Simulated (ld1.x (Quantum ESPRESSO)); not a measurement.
## Sr: RRKJ pseudisation with LDA (PZ), scalar-relativistic reference atom.

ld1.x (Quantum ESPRESSO) 7.5 input, shortened:

```
&input
   title='Sr', zed=38., rel=1, dft='PZ', iswitch=3,
   config='[Kr] 4d0 5s2 5p0'
 /
 &inputp
   pseudotype=2, tm=.false., lloc=1,
   nlcc=.true., new_core_ps=.true.
 /
3
4S  1  0   2.00   0.00  2.00  2.00  0.0
4D  3  2   0.00   0.00  2.25  2.25  0.0
4P  2  1   6.00   0.00  1.40  1.40  0.0
 &test
   configts(1)='4s2 4p6 4d0 5s2 5p0'
 /
```

Occupied shells without a wave of their own: 5s. They enter only through the test configuration that unscreens the potential, and ld1.x also counts them in the model core charge.

All-electron outer shells of the reference configuration (LDA (PZ), scalar-relativistic, ld1.x):

| shell | level (eV) | outermost node (bohr) | outermost maximum (bohr) |
| --- | --- | --- | --- |
| 3p | -255.74 | 0.19 | 0.43 |
| 3d | -128.23 | – | 0.38 |
| 4s | -40.91 | 0.59 | 1.19 |
| 4p | -22.85 | 0.61 | 1.32 |
| 5s | -3.64 | 1.65 | 3.62 |
| 4d | -1.41 | 0.65 | 2.14 |
| 5p | -1.32 | 1.96 | 4.83 |

What the tests gave:

- Cutoffs needed: 45 Ry and 90 Ry (the cutoffs (Ry, on a coarse ladder) from which the occupation-weighted sum of valence levels, in a spherical-Bessel basis at the reference potential, stays within 10 and 1 mRy of its value at 400 Ry)
- Ghost test: no extra level below or beside the all-electron valence levels (s, d, p, f tested) (spherical-Bessel basis up to 400 Ry, 20 bohr box)
- Largest excitation error: -1004 meV (all-electron minus pseudo) for 4s2 4p6 4d0 5s0 5p0, out of 7 test configurations

ld1.x takes every shell without a wave as core, so the model core holds the 5s electrons as well and exchange and correlation see them twice. This cancels in the reference configuration, but the file is broken for other ones, and its errors say nothing about a proper core correction.

Generation and tests took about 1.9 s on one core of a shared server CPU.
